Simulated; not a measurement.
`CC[O][AlH2]`, 11 atoms. Total charge 0; spin multiplicity 1. All runs use 2 threads of a server CPU on a shared host. Correlated methods freeze the cores.

(1) Give the basis size and wall time and peak host memory of each of these runs. RHF-CCSD(T)/def2-SVP energy; RKS PBE0-D4/def2-TZVP frequencies; RKS HSE06-D4/def2-TZVPP energy; RKS PBE0-D4/def2-QZVPP energy; RKS SPW92/def2-TZVPP energy; RKS ωB97M-V/def2-QZVPP energy; RKS PBE0-D4/def2-SVP energy; RKS PBE0-D4/def2-TZVP relaxation (10 steps); direct RPA on PBE orbitals/def2-TZVPP energy; RKS r2SCAN-D4/def2-TZVPP energy and forces; RKS BLYP-D4/def2-TZVPP energy; RHF-CCSD(T)/def2-TZVPP energy. (An estimate is asked.)

Results:

(1) The program gave: Other jobs shared the machine, so times are rough.

| level | job | functions | wall time | peak host memory (GiB) |
| --- | --- | --- | --- | --- |
| RKS PBE0-D4/def2-SVP | energy | 95 | 1.5 s | 0.18 |
| RKS SPW92/def2-TZVPP | energy | 233 | 1.8 s | 0.25 |
| RKS BLYP-D4/def2-TZVPP | energy | 233 | 3.1 s | 0.26 |
| RKS HSE06-D4/def2-TZVPP | energy | 233 | 4.9 s | 0.49 |
| RHF-CCSD(T)/def2-SVP | energy | 95 | 6 s | 0.35 |
| RKS r2SCAN-D4/def2-TZVPP | energy and forces | 233 | 7.5 s | 0.28 |
| direct RPA on PBE orbitals/def2-TZVPP | energy | 233 | 8 s | 0.56 |
| RKS PBE0-D4/def2-QZVPP | energy | 451 | 13 s | 1.2 |
| RKS ωB97M-V/def2-QZVPP | energy | 451 | 29 s | 1.5 |
| RKS PBE0-D4/def2-TZVP | relaxation (10 steps) | 172 | 45 s | 0.37 |
| RHF-CCSD(T)/def2-TZVPP | energy | 233 | 2.6 min | 4.1 |
| RKS PBE0-D4/def2-TZVP | frequencies | 172 | 3.3 min | 0.37 |

HSE06 is defined as in plane-wave codes.
